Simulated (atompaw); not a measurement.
# Plane-wave convergence, PAW (atompaw) potential for Ru

| Quantity | Value |
| --- | --- |
| Element | ruthenium |
| Generator | atompaw 4.2.0.5 |
| Type | PAW |
| Functional | PBE |
| Relativity | scalar-relativistic |
| Frozen core | [Ar] 3d10 |
| Valence charge | 16 |
| Reference configuration | 4s2 4p6 4d7 5s0 5p1 |
| Partial waves | 4s (bound): rc 1.65 bohr; 5s (bound, empty): rc 1.55 bohr; 4p (bound): rc 1.25 bohr; 5p (bound): rc 2.40 bohr; 4d (bound): rc 2.40 bohr; 4d channel at 0.15 Ry: rc 2.40 bohr |
| Local potential | vpsmatchnc scheme with l = 3 at 0 Ry, radius 2.10 bohr |
| Core correction | smooth core density matched at 2.00 bohr |
| Augmentation charge | sinc compensation charge, radius 1.75 bohr; PAW radius 2.40 bohr; waves and projectors: custom polynom2 7 10 vanderbiltortho |

The pseudo-atom Hamiltonian at the reference potential is diagonalised in spherical Bessel functions j_l(qr) that vanish at 20 bohr, with q² up to the cutoff. All-electron valence levels (Ry): 4s -5.7321, 5s -0.3911, 4p -3.5316, 5p -0.1265, 4d -0.4972.

Task: How do the lowest levels (Ry) of each channel move with the cutoff, and are there ghosts?

Result:

| cutoff (Ry) | s #1 | s #2 | s #3 | p #1 | p #2 | p #3 | d #1 | d #2 | f #1 | f #2 | Σ f·Δε (mRy) |
| --- | --- | --- | --- | --- | --- | --- | --- | --- | --- | --- | --- |
| 8 | -5.4990 | -0.3544 | -0.0249 | -0.1264 | 0.0198 | 0.1422 | -0.4698 | 0.0254 | 0.0814 | 0.2011 | 21089.0 |
| 25 | -5.7321 | -0.3910 | -0.0293 | -3.5251 | -0.1264 | 0.0199 | -0.4960 | 0.0251 | 0.0814 | 0.2010 | 47.5 |
| 50 | -5.7321 | -0.3910 | -0.0293 | -3.5296 | -0.1265 | 0.0199 | -0.4971 | 0.0251 | 0.0814 | 0.2010 | 13.0 |
| 100 | -5.7321 | -0.3910 | -0.0293 | -3.5303 | -0.1265 | 0.0199 | -0.4972 | 0.0251 | 0.0814 | 0.2010 | 7.3 |
| 180 | -5.7321 | -0.3911 | -0.0293 | -3.5308 | -0.1265 | 0.0199 | -0.4972 | 0.0251 | 0.0814 | 0.2010 | 4.7 |
| 400 | -5.7321 | -0.3911 | -0.0293 | -3.5315 | -0.1265 | 0.0199 | -0.4973 | 0.0251 | 0.0814 | 0.2010 | 0.0 |

Result: no extra level below or beside the all-electron valence levels (s, p, d, f tested); 10 mRy is reached at 80 Ry and 1 mRy at 300 Ry.

The atompaw run behind this took 2.6 s (wall time) on one thread (processor not recorded).
